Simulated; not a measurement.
Breaking the B1–F4 bond in BFH4O (SMILES BF.O) (multiplicity 1 held, fragments rigid). Energies count from the point at 1.376 Å.
Geometry at that point (charge 0, multiplicity 1):
```xyz
7

B     -0.69712     0.24215     0.15348
H     -0.93346     0.39115     1.32104
H     -1.54977    -0.17853    -0.57953
F      0.15679     1.16837    -0.40105
O      0.34633    -1.19622     0.24625
H      1.12414    -0.97129     0.77640
H      0.66294    -1.39760    -0.64585
```

R- and RO- levels are restricted; in cc, def2 and unpolarised 6-31G sets they are followed outwards from rest. Unrestricted levels (U-) break spin symmetry where that is lower. Active spaces are followed from a long bond inwards. Levels need not reach the same state.

Cores are frozen in the correlated methods.

Run with an electronic-structure code (Gaussian orbitals).

Energies in kJ/mol.

```json
[
 {"R (Å)": "1.101", "R-HF/cc-pVDZ": "233", "U-HF/cc-pVDZ": "233", "U-SCS-MP2/cc-pVDZ": "254", "R-CCSD(T)/cc-pVDZ": "253", "FIC-MRCISD on CASSCF(6,4)/cc-pVDZ": "248", "FIC-MRCISD+Q on CASSCF(6,4)/cc-pVDZ": "252"},
 {"R (Å)": "1.239", "R-HF/cc-pVDZ": "43", "U-HF/cc-pVDZ": "43", "U-SCS-MP2/cc-pVDZ": "52", "R-CCSD(T)/cc-pVDZ": "52", "FIC-MRCISD on CASSCF(6,4)/cc-pVDZ": "50", "FIC-MRCISD+Q on CASSCF(6,4)/cc-pVDZ": "51"},
 {"R (Å)": "1.376", "R-HF/cc-pVDZ": "0", "U-HF/cc-pVDZ": "0", "U-SCS-MP2/cc-pVDZ": "0", "R-CCSD(T)/cc-pVDZ": "0", "FIC-MRCISD on CASSCF(6,4)/cc-pVDZ": "0", "FIC-MRCISD+Q on CASSCF(6,4)/cc-pVDZ": "0"},
 {"R (Å)": "1.514", "R-HF/cc-pVDZ": "26", "U-HF/cc-pVDZ": "26", "U-SCS-MP2/cc-pVDZ": "18", "R-CCSD(T)/cc-pVDZ": "19", "FIC-MRCISD on CASSCF(6,4)/cc-pVDZ": "20", "FIC-MRCISD+Q on CASSCF(6,4)/cc-pVDZ": "19"},
 {"R (Å)": "1.652", "R-HF/cc-pVDZ": "82", "U-HF/cc-pVDZ": "82", "U-SCS-MP2/cc-pVDZ": "69", "R-CCSD(T)/cc-pVDZ": "69", "FIC-MRCISD on CASSCF(6,4)/cc-pVDZ": "72", "FIC-MRCISD+Q on CASSCF(6,4)/cc-pVDZ": "70"},
 {"R (Å)": "1.858", "R-HF/cc-pVDZ": "185", "U-HF/cc-pVDZ": "185", "U-SCS-MP2/cc-pVDZ": "166", "R-CCSD(T)/cc-pVDZ": "166", "FIC-MRCISD on CASSCF(6,4)/cc-pVDZ": "169", "FIC-MRCISD+Q on CASSCF(6,4)/cc-pVDZ": "167"},
 {"R (Å)": "2.065", "R-HF/cc-pVDZ": "287", "U-HF/cc-pVDZ": "287", "U-SCS-MP2/cc-pVDZ": "265", "R-CCSD(T)/cc-pVDZ": "263", "FIC-MRCISD on CASSCF(6,4)/cc-pVDZ": "266", "FIC-MRCISD+Q on CASSCF(6,4)/cc-pVDZ": "265"},
 {"R (Å)": "2.409", "R-HF/cc-pVDZ": "433", "U-HF/cc-pVDZ": "428", "U-SCS-MP2/cc-pVDZ": "470", "R-CCSD(T)/cc-pVDZ": "402", "FIC-MRCISD on CASSCF(6,4)/cc-pVDZ": "405", "FIC-MRCISD+Q on CASSCF(6,4)/cc-pVDZ": "404"},
 {"R (Å)": "2.753", "R-HF/cc-pVDZ": "548", "U-HF/cc-pVDZ": "477", "U-SCS-MP2/cc-pVDZ": "598", "R-CCSD(T)/cc-pVDZ": "504", "FIC-MRCISD on CASSCF(6,4)/cc-pVDZ": "510", "FIC-MRCISD+Q on CASSCF(6,4)/cc-pVDZ": "512"},
 {"R (Å)": "3.166", "R-HF/cc-pVDZ": "656", "U-HF/cc-pVDZ": "495", "U-SCS-MP2/cc-pVDZ": "639", "R-CCSD(T)/cc-pVDZ": "566", "FIC-MRCISD on CASSCF(6,4)/cc-pVDZ": "587", "FIC-MRCISD+Q on CASSCF(6,4)/cc-pVDZ": "593"},
 {"R (Å)": "3.716", "R-HF/cc-pVDZ": "763", "U-HF/cc-pVDZ": "502", "U-SCS-MP2/cc-pVDZ": "654", "R-CCSD(T)/cc-pVDZ": "356", "FIC-MRCISD on CASSCF(6,4)/cc-pVDZ": "622", "FIC-MRCISD+Q on CASSCF(6,4)/cc-pVDZ": "631"},
 {"R (Å)": "4.405", "R-HF/cc-pVDZ": "849", "U-HF/cc-pVDZ": "505", "U-SCS-MP2/cc-pVDZ": "658", "R-CCSD(T)/cc-pVDZ": "-1779", "FIC-MRCISD on CASSCF(6,4)/cc-pVDZ": "631", "FIC-MRCISD+Q on CASSCF(6,4)/cc-pVDZ": "640"}
]
```

Doubts at one or more of the structures used: a restricted determinant that unrestricted orbitals would lower (R-HF/cc-pVDZ, R-CCSD(T)/cc-pVDZ); a spin-contaminated determinant (U-HF/cc-pVDZ, U-SCS-MP2/cc-pVDZ); T1 above 0.05 (R-CCSD(T)/cc-pVDZ); other coupled-cluster roots lie near (R-CCSD(T)/cc-pVDZ); active orbitals that take no part (FIC-MRCISD on CASSCF(6,4)/cc-pVDZ, FIC-MRCISD+Q on CASSCF(6,4)/cc-pVDZ).

The program is a first-principles code.
